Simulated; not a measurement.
Lv, 116 electrons, occupied as [Rn] 5f14 6d10 7s2 7p4 (a chosen configuration; the ground configuration is not known). All-electron calculation, scalar-relativistic Kohn-Sham, revPBE, spin-unpolarised, spherical densities, finite nucleus; Fermi nuclear charge, rms radius 6.12 fm (estimated from 0.836 A^(1/3) + 0.57 fm). Program: a radial shooting solver on a logarithmic mesh with Libxc functionals.

Radial electron density D(r) = 4 pi r^2 rho(r):

| r (bohr) | D(r) (e/bohr) |
|---|---|
| 0.001328 | 107.9 |
| 0.001558 | 121.5 |
| 0.001829 | 135.5 |
| 0.002146 | 149.3 |
| 0.002498 | 161.5 |
| 0.002932 | 172.9 |
| 0.00344 | 181.8 |
| 0.004037 | 187.3 |
| 0.004738 | 188.8 |
| 0.00556 | 186.0 |
| 0.006524 | 179.3 |
| 0.007656 | 170.2 |
| 0.008985 | 160.9 |
| 0.01054 | 154.7 |
| 0.01237 | 155.1 |
| 0.01452 | 164.7 |
| 0.01704 | 183.7 |
| 0.02 | 208.5 |
| 0.02347 | 232.1 |
| 0.02754 | 245.6 |
| 0.03232 | 243.0 |
| 0.03792 | 225.4 |
| 0.0445 | 203.9 |
| 0.05222 | 194.1 |
| 0.06129 | 205.5 |
| 0.07135 | 229.2 |
| 0.08372 | 246.4 |
| 0.09825 | 235.9 |
| 0.1153 | 202.1 |
| 0.1353 | 173.5 |
| 0.1588 | 173.7 |
| 0.1863 | 190.9 |
| 0.2187 | 189.3 |
| 0.2566 | 153.1 |
| 0.3011 | 106.8 |
| 0.3534 | 82.74 |
| 0.4147 | 82.75 |
| 0.4866 | 83.85 |
| 0.5711 | 72.16 |
| 0.6702 | 53.94 |
| 0.7865 | 39.30 |
| 0.9229 | 30.22 |
| 1.083 | 23.65 |
| 1.271 | 17.64 |
| 1.492 | 12.33 |
| 1.75 | 8.262 |
| 2.038 | 5.566 |
| 2.391 | 3.670 |
| 2.806 | 2.402 |
| 3.293 | 1.513 |
| 3.864 | 0.8744 |
| 4.535 | 0.4446 |
| 5.322 | 0.1939 |
| 6.245 | 0.07128 |
| 7.329 | 0.02127 |
| 8.6 | 0.004875 |
| 10.09 | 0.0008161 |

D(r) has 5 maxima, at r = 0.00463, 0.0291, 0.0858, 0.202, 0.460 bohr, and minima at 0.0113, 0.0522, 0.147, 0.377 bohr, inside which lie 1.76, 10.45, 30.32, 62.67 electrons.

Time and hardware: the calculation behind this took 0.2 s of wall time on one thread of Arm Neoverse V2. The host was shared, so the time is rough.
